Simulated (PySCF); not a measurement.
## A survey of 29Si NMR shifts

No solvent, fast rotation and ring inversion assumed for equivalent nuclei, single conformer, non-relativistic Hamiltonian. Geometry from GFN2-xTB; PBE0/pcSseg-1 with gauge-including orbitals; PySCF 2.14.

Shieldings were converted by a linear fit to measured shifts: 29Si (scatter 8.9 ppm rms, 25.8 ppm with the 6 outliers that the fit left out vs TMS, solution or neat liquid). Occasional misses reach two or three times the rms, and more in compound classes unlike the fitted ones.

(1) Give the 29Si shifts of `[SiH3][SiH]([SiH3])[SiH3]`, `FC(F)(F)[Si@@]1(C[SiH3])CCN1`, `C#C[C@@H]1C(=O)[SiH2][C@@H]1C`, `N[Si]([SiH3])([SiH3])C[SiH3]`.

(2) Match the shifts -23.0, -43.6, -51.9 ppm to `CC(C)S[SiH3]`, `C#CC#CC[SiH2]OC`, `[SiH3]Oc1ccccc1`.

Results:

(1) 
| compound | environment | δ (ppm) |
| --- | --- | --- |
| [SiH3:1][SiH:2]([SiH3:3])[SiH3:4] | Si1/3/4: silicon bonded to Si, 3 H (×3) | -98.9 |
| [SiH3:1][SiH:2]([SiH3:3])[SiH3:4] | Si2: silicon bonded to 3 Si, H | -129.0 |
| [F:1][C:2]([F:3])([F:4])[Si@@:5]1([CH2:6][SiH3:7])[CH2:8][CH2:9][NH:10]1 | Si5: silicon bonded to 3 C, N, in a 4-membered ring | -0.1 |
| [F:1][C:2]([F:3])([F:4])[Si@@:5]1([CH2:6][SiH3:7])[CH2:8][CH2:9][NH:10]1 | Si7: silicon bonded to C, 3 H | -72.1 |
| C#C[C@@H]1C(=O)[SiH2][C@@H]1C | silicon bonded to 2 C, 2 H, in a 4-membered ring | -19.4 |
| [NH2:1][Si:2]([SiH3:3])([SiH3:4])[CH2:5][SiH3:6] | Si2: silicon bonded to C, N, 2 Si | -20.2 |
| [NH2:1][Si:2]([SiH3:3])([SiH3:4])[CH2:5][SiH3:6] | Si6: silicon bonded to C, 3 H | -70.7 |
| [NH2:1][Si:2]([SiH3:3])([SiH3:4])[CH2:5][SiH3:6] | Si3/4: silicon bonded to Si, 3 H (×2) | -103.7 |

(2) -23.0: C#CC#CC[SiH2]OC (silicon bonded to C, O, 2 H); -43.6: [SiH3]Oc1ccccc1 (silicon bonded to O, 3 H); -51.9: CC(C)S[SiH3] (silicon bonded to S, 3 H).

Timing: 7 timed runs behind this (PBE0/pcSseg-1 NMR shielding; inputs of 14 to 20 atoms) took 13 s to 1.7 min of wall time each (median 36 s), on one thread of various Arm Neoverse and Intel Xeon processors (where recorded). Some hosts were shared with other jobs, which can slow a run.
